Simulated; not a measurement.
Rf IV, configuration [Rn] 5f12 7p3 (not the ground configuration). Method: scalar-relativistic Kohn-Sham, PBE, spin-polarised, spherical densities, finite nucleus; open shells are filled with parallel spins first (spin-orbit coupling, left out, can overturn this in heavy ions); Fermi nuclear charge, rms radius 5.95 fm (estimated from 0.836 A^(1/3) + 0.57 fm); computed with a radial shooting solver on a logarithmic mesh with Libxc functionals.

Normalised radial functions P(r) = r R(r), r in bohr:

r	6s down	6p up	6p down
0.00066	0.0870	0.0022	0.0021
0.0009017	0.1034	0.0035	0.0035
0.001242	0.1215	0.0057	0.0057
0.001696	0.1394	0.0093	0.0092
0.002318	0.1553	0.0149	0.0148
0.003166	0.1658	0.0237	0.0236
0.00436	0.1653	0.0378	0.0376
0.005957	0.1465	0.0584	0.0581
0.008138	0.1016	0.0876	0.0871
0.01112	0.0252	0.1255	0.1249
0.01531	-0.0812	0.1690	0.1681
0.02092	-0.1872	0.2018	0.2008
0.02858	-0.2422	0.1984	0.1974
0.03904	-0.1785	0.1243	0.1236
0.05376	0.0363	-0.0392	-0.0390
0.07345	0.2805	-0.2224	-0.2212
0.1003	0.3042	-0.2696	-0.2683
0.1371	-0.0435	-0.0446	-0.0443
0.1888	-0.4419	0.3136	0.3120
0.2579	-0.2446	0.3233	0.3216
0.3523	0.4420	-0.1728	-0.1720
0.4813	0.5881	-0.5609	-0.5579
0.6576	-0.2439	-0.1731	-0.1718
0.9056	-1.0781	0.6646	0.6614
1.237	-1.0343	1.0357	1.0342
1.69	-0.5063	0.7635	0.7669
2.309	-0.1295	0.3184	0.3200
3.18	-0.0146	0.0708	0.0687
4.344	-0.0006	0.0072	0.0066
5.935	0.0000	0.0003	0.0002
8.108	0.0000	0.0000	0.0000

6s down: eigenvalue -123.42 eV, 5 radial nodes at r = 0.0121, 0.0514, 0.133, 0.290, 0.611 bohr, <r> = 1.11 bohr, 90 % of the charge inside 1.57 bohr. 6p up: eigenvalue -77.140 eV, 4 radial nodes at r = 0.0504, 0.143, 0.322, 0.704 bohr, <r> = 1.36 bohr, 90 % of the charge inside 1.94 bohr. 6p down: eigenvalue -76.104 eV, 4 radial nodes at r = 0.0503, 0.143, 0.322, 0.704 bohr, <r> = 1.36 bohr, 90 % of the charge inside 1.94 bohr.

Time and hardware: the run behind this needed 0.36 s of wall time on one thread (processor not recorded).
